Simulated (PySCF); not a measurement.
Isomers of C5H14NPSi2.

All values: PBE0/pcSseg-1 (PySCF) at GFN2-xTB geometries, gas phase, one conformer each.

(1) Rank by dipole moment, highest first.
A. `[CH2:1]=[CH:2][C@@H:3]1[CH2:4][C@@H:5]1[Si@@H:6]([PH2:7])[NH:8][SiH3:9]` with C1–C2–C3–C4 -147°, C4–C5–Si6–P7 94°, C5–Si6–P7–H -62° and 31°, C5–Si6–N8–Si9 50°
B. `[CH2:1]=[CH:2]/[CH:3]=[CH:4]/[CH2:5][N:6]([SiH3:7])[SiH2:8][PH2:9]` with C1–C2–C3–C4 179°, C3–C4–C5–N6 110°, C4–C5–N6–Si7 -83°, C5–N6–Si8–P9 19°, N6–Si8–P9–H 79° and 172°
C. `[CH2:1]=[CH:2][C@@H:3]1[CH2:4][C@H:5]1[Si@@H:6]([PH2:7])[NH:8][SiH3:9]` with C1–C2–C3–C4 -149°, C4–C5–Si6–P7 161°, C5–Si6–P7–H -56° and 37°, C5–Si6–N8–Si9 54°
D. `[CH3:1][CH:2]([CH3:3])[NH:4][SiH2:5][C:6]#[C:7][SiH2:8][PH2:9]` with C1–C2–N4–Si5 151°, C2–N4–Si5–C6 62°, C7–Si8–P9–H -50° and 43°
E. `[CH2:1]=[CH:2][C@@H:3]1[CH2:4][C@@H:5]1[Si@H:6]([PH2:7])[NH:8][SiH3:9]` with C1–C2–C3–C4 -151°, C4–C5–Si6–P7 -6°, C5–Si6–P7–H 72° and 164°, C5–Si6–N8–Si9 138°
F. `[CH3:1][Si@@H:2]([CH2:3][C:4]#[N:5])[CH2:6][CH2:7][SiH2:8][PH2:9]` with C1–Si2–C3–C4 -168°, C1–Si2–C6–C7 179°, Si2–C6–C7–Si8 175°, C6–C7–Si8–P9 -47°, C7–Si8–P9–H -172° and 95°

(2) Rank by HOMO energy, highest first.
A. `[CH2:1]=[CH:2][C@@H:3]1[CH2:4][C@@H:5]1[Si@@H:6]([PH2:7])[NH:8][SiH3:9]` with C1–C2–C3–C4 -147°, C4–C5–Si6–P7 94°, C5–Si6–P7–H -62° and 31°, C5–Si6–N8–Si9 50°
B. `[CH2:1]=[C:2]([CH3:3])[Si@@H:4]([PH2:5])/[CH:6]=[CH:7]/[SiH2:8][NH2:9]` with C1–C2–Si4–P5 1°, C2–Si4–P5–H 166° and 74°, C2–Si4–C6–C7 172°, C6–C7–Si8–N9 -147°, C7–Si8–N9–H 50° and -172°
C. `[CH3:1][Si@@H:2]([CH2:3][C:4]#[N:5])[CH2:6][CH2:7][SiH2:8][PH2:9]` with C1–Si2–C3–C4 -168°, C1–Si2–C6–C7 179°, Si2–C6–C7–Si8 175°, C6–C7–Si8–P9 -47°, C7–Si8–P9–H -172° and 95°
D. `[NH2:1][Si@:2]1([PH2:3])[CH2:4][CH2:5][C:6]2([CH2:7][CH2:8]2)[SiH2:9]1` with H–N1–Si2–P3 27° and 169°, N1–Si2–P3–H 77° and 169°, N1–Si2–C4–C5 -146°, Si2–C4–C5–C6 51°, C4–C5–C6–C7 94°, C5–C6–C7–C8 108°

(3) Rank by the lowest IAO charge on any atom, highest value first.
A. `[CH3:1][Si@@H:2]([CH2:3][C:4]#[N:5])[CH2:6][CH2:7][SiH2:8][PH2:9]` with C1–Si2–C3–C4 -168°, C1–Si2–C6–C7 179°, Si2–C6–C7–Si8 175°, C6–C7–Si8–P9 -47°, C7–Si8–P9–H -172° and 95°
B. `[CH3:1][CH:2]([CH3:3])[NH:4][SiH2:5][C:6]#[C:7][SiH2:8][PH2:9]` with C1–C2–N4–Si5 151°, C2–N4–Si5–C6 62°, C7–Si8–P9–H -50° and 43°
C. `[CH2:1]=[CH:2][C@@H:3]1[CH2:4][C@H:5]1[Si@@H:6]([PH2:7])[NH:8][SiH3:9]` with C1–C2–C3–C4 -149°, C4–C5–Si6–P7 161°, C5–Si6–P7–H -56° and 37°, C5–Si6–N8–Si9 54°
D. `[CH2:1]=[CH:2]/[CH:3]=[CH:4]\[CH2:5][N:6]([SiH3:7])[SiH2:8][PH2:9]` with C1–C2–C3–C4 -178°, C3–C4–C5–N6 -107°, C4–C5–N6–Si7 -76°, C5–N6–Si8–P9 41°, N6–Si8–P9–H 162° and 70°
E. `[NH2:1][Si@:2]1([PH2:3])[CH2:4][CH2:5][C:6]2([CH2:7][CH2:8]2)[SiH2:9]1` with H–N1–Si2–P3 27° and 169°, N1–Si2–P3–H 77° and 169°, N1–Si2–C4–C5 -146°, Si2–C4–C5–C6 51°, C4–C5–C6–C7 94°, C5–C6–C7–C8 108°

Answers

(1) F (4.42 D), E (1.58 D), D (1.41 D), A (1.26 D), C (1.02 D), B (0.53 D).

(2) D (-6.68 eV), A (-6.93 eV), B (-7.10 eV), C (-7.49 eV).

(3) B (-0.671 e), A (-0.721 e), D (-0.765 e), E (-0.833 e), C (-0.939 e).

All values together:

```json
{"SMILES": "C=C[C@@H]1C[C@@H]1[Si@H](P)N[SiH3]", "μ (D)": "1.58", "HOMO (eV)": "-6.82", "LUMO (eV)": "0.03", "lowest IAO charge (e)": "-0.942 (N)", "highest IAO charge (e)": "+0.870 (Si)", "lowest Hirshfeld charge (e)": "-0.333 (N)", "highest Hirshfeld charge (e)": "+0.344 (Si)"}
{"SMILES": "C=C/C=C/CN([SiH3])[SiH2]P", "μ (D)": "0.53", "HOMO (eV)": "-6.64", "LUMO (eV)": "-0.86", "lowest IAO charge (e)": "-0.770 (N)", "highest IAO charge (e)": "+0.736 (Si)", "lowest Hirshfeld charge (e)": "-0.262 (N)", "highest Hirshfeld charge (e)": "+0.342 (Si)"}
{"SMILES": "C=C(C)[Si@@H](P)/C=C/[SiH2]N", "μ (D)": "1.88", "HOMO (eV)": "-7.10", "LUMO (eV)": "-1.06", "lowest IAO charge (e)": "-0.844 (N)", "highest IAO charge (e)": "+0.903 (Si)", "lowest Hirshfeld charge (e)": "-0.320 (N)", "highest Hirshfeld charge (e)": "+0.365 (Si)"}
{"SMILES": "C=C(C)[Si@@H]1CC[Si@H](P)N1", "μ (D)": "0.56", "HOMO (eV)": "-6.87", "LUMO (eV)": "-0.17", "lowest IAO charge (e)": "-0.936 (N)", "highest IAO charge (e)": "+1.009 (Si)", "lowest Hirshfeld charge (e)": "-0.330 (N)", "highest Hirshfeld charge (e)": "+0.388 (Si)"}
{"SMILES": "C=C[SiH2]N[Si@@H](P)C1CC1", "μ (D)": "1.72", "HOMO (eV)": "-7.00", "LUMO (eV)": "-0.43", "lowest IAO charge (e)": "-0.944 (N)", "highest IAO charge (e)": "+0.893 (Si)", "lowest Hirshfeld charge (e)": "-0.336 (N)", "highest Hirshfeld charge (e)": "+0.360 (Si)"}
{"SMILES": "C=C(C)[Si@@H]1CC[Si@@H](P)N1", "μ (D)": "1.14", "HOMO (eV)": "-6.99", "LUMO (eV)": "-0.04", "lowest IAO charge (e)": "-0.937 (N)", "highest IAO charge (e)": "+1.011 (Si)", "lowest Hirshfeld charge (e)": "-0.328 (N)", "highest Hirshfeld charge (e)": "+0.387 (Si)"}
{"SMILES": "CC(C)N[SiH2]C#C[SiH2]P", "μ (D)": "1.41", "HOMO (eV)": "-6.91", "LUMO (eV)": "-0.77", "lowest IAO charge (e)": "-0.671 (N)", "highest IAO charge (e)": "+0.897 (Si)", "lowest Hirshfeld charge (e)": "-0.235 (N)", "highest Hirshfeld charge (e)": "+0.385 (Si)"}
{"SMILES": "N[Si@]1(P)CCC2(CC2)[SiH2]1", "μ (D)": "1.22", "HOMO (eV)": "-6.68", "LUMO (eV)": "-0.31", "lowest IAO charge (e)": "-0.833 (N)", "highest IAO charge (e)": "+0.730 (Si)", "lowest Hirshfeld charge (e)": "-0.325 (N)", "highest Hirshfeld charge (e)": "+0.282 (Si)"}
{"SMILES": "C=C/C=C\\CN([SiH3])[SiH2]P", "μ (D)": "0.57", "HOMO (eV)": "-6.60", "LUMO (eV)": "-0.87", "lowest IAO charge (e)": "-0.765 (N)", "highest IAO charge (e)": "+0.731 (Si)", "lowest Hirshfeld charge (e)": "-0.260 (N)", "highest Hirshfeld charge (e)": "+0.344 (Si)"}
{"SMILES": "C=C[C@@H]1C[C@H]1[Si@@H](P)N[SiH3]", "μ (D)": "1.02", "HOMO (eV)": "-6.92", "LUMO (eV)": "0.07", "lowest IAO charge (e)": "-0.939 (N)", "highest IAO charge (e)": "+0.870 (Si)", "lowest Hirshfeld charge (e)": "-0.334 (N)", "highest Hirshfeld charge (e)": "+0.353 (Si)"}
{"SMILES": "C=C[C@@H]1C[C@@H]1[Si@@H](P)N[SiH3]", "μ (D)": "1.26", "HOMO (eV)": "-6.93", "LUMO (eV)": "-0.03", "lowest IAO charge (e)": "-0.939 (N)", "highest IAO charge (e)": "+0.866 (Si)", "lowest Hirshfeld charge (e)": "-0.334 (N)", "highest Hirshfeld charge (e)": "+0.345 (Si)"}
{"SMILES": "C[Si@@H](CC#N)CC[SiH2]P", "μ (D)": "4.42", "HOMO (eV)": "-7.49", "LUMO (eV)": "0.36", "lowest IAO charge (e)": "-0.721 (C)", "highest IAO charge (e)": "+0.945 (Si)", "lowest Hirshfeld charge (e)": "-0.240 (N)", "highest Hirshfeld charge (e)": "+0.400 (Si)"}
```

Conformers: `[CH2:1]=[CH:2][C@@H:3]1[CH2:4][C@@H:5]1[Si@H:6]([PH2:7])[NH:8][SiH3:9]` with C1–C2–C3–C4 -151°, C4–C5–Si6–P7 -6°, C5–Si6–P7–H 72° and 164°, C5–Si6–N8–Si9 138°; `[CH2:1]=[CH:2]/[CH:3]=[CH:4]/[CH2:5][N:6]([SiH3:7])[SiH2:8][PH2:9]` with C1–C2–C3–C4 179°, C3–C4–C5–N6 110°, C4–C5–N6–Si7 -83°, C5–N6–Si8–P9 19°, N6–Si8–P9–H 79° and 172°; `[CH2:1]=[C:2]([CH3:3])[Si@@H:4]([PH2:5])/[CH:6]=[CH:7]/[SiH2:8][NH2:9]` with C1–C2–Si4–P5 1°, C2–Si4–P5–H 166° and 74°, C2–Si4–C6–C7 172°, C6–C7–Si8–N9 -147°, C7–Si8–N9–H 50° and -172°; `[CH2:1]=[C:2]([CH3:3])[Si@@H:4]1[CH2:5][CH2:6][Si@H:7]([PH2:8])[NH:9]1` with C1–C2–Si4–C5 77°, C6–Si7–P8–H 77° and 170°, C2–Si4–C5–C6 -144°, Si4–C5–C6–Si7 36°, C5–C6–Si7–P8 85°, C6–Si7–N9–Si4 12°; `[CH2:1]=[CH:2][SiH2:3][NH:4][Si@@H:5]([PH2:6])[CH:7]1[CH2:8][CH2:9]1` with C1–C2–Si3–N4 147°, C2–Si3–N4–Si5 -178°, Si3–N4–Si5–P6 30°, N4–Si5–P6–H -77° and -170°, N4–Si5–C7–C8 149°; `[CH2:1]=[C:2]([CH3:3])[Si@@H:4]1[CH2:5][CH2:6][Si@@H:7]([PH2:8])[NH:9]1` with C1–C2–Si4–C5 101°, C6–Si7–P8–H -77° and -169°, C2–Si4–C5–C6 -147°, Si4–C5–C6–Si7 39°, C5–C6–Si7–P8 -146°, C6–Si7–N9–Si4 10°; `[CH3:1][CH:2]([CH3:3])[NH:4][SiH2:5][C:6]#[C:7][SiH2:8][PH2:9]` with C1–C2–N4–Si5 151°, C2–N4–Si5–C6 62°, C7–Si8–P9–H -50° and 43°; `[NH2:1][Si@:2]1([PH2:3])[CH2:4][CH2:5][C:6]2([CH2:7][CH2:8]2)[SiH2:9]1` with H–N1–Si2–P3 27° and 169°, N1–Si2–P3–H 77° and 169°, N1–Si2–C4–C5 -146°, Si2–C4–C5–C6 51°, C4–C5–C6–C7 94°, C5–C6–C7–C8 108°; `[CH2:1]=[CH:2]/[CH:3]=[CH:4]\[CH2:5][N:6]([SiH3:7])[SiH2:8][PH2:9]` with C1–C2–C3–C4 -178°, C3–C4–C5–N6 -107°, C4–C5–N6–Si7 -76°, C5–N6–Si8–P9 41°, N6–Si8–P9–H 162° and 70°; `[CH2:1]=[CH:2][C@@H:3]1[CH2:4][C@H:5]1[Si@@H:6]([PH2:7])[NH:8][SiH3:9]` with C1–C2–C3–C4 -149°, C4–C5–Si6–P7 161°, C5–Si6–P7–H -56° and 37°, C5–Si6–N8–Si9 54°; `[CH2:1]=[CH:2][C@@H:3]1[CH2:4][C@@H:5]1[Si@@H:6]([PH2:7])[NH:8][SiH3:9]` with C1–C2–C3–C4 -147°, C4–C5–Si6–P7 94°, C5–Si6–P7–H -62° and 31°, C5–Si6–N8–Si9 50°; `[CH3:1][Si@@H:2]([CH2:3][C:4]#[N:5])[CH2:6][CH2:7][SiH2:8][PH2:9]` with C1–Si2–C3–C4 -168°, C1–Si2–C6–C7 179°, Si2–C6–C7–Si8 175°, C6–C7–Si8–P9 -47°, C7–Si8–P9–H -172° and 95°.

Cost: 12 timed runs behind this (PBE0/pcSseg-1 NMR shielding; inputs of 23 atoms) needed 48 to 61 s of wall time each (median 55 s), on one thread of Arm Neoverse V1 or Intel Xeon 6975P-C. The hosts were shared with other jobs.
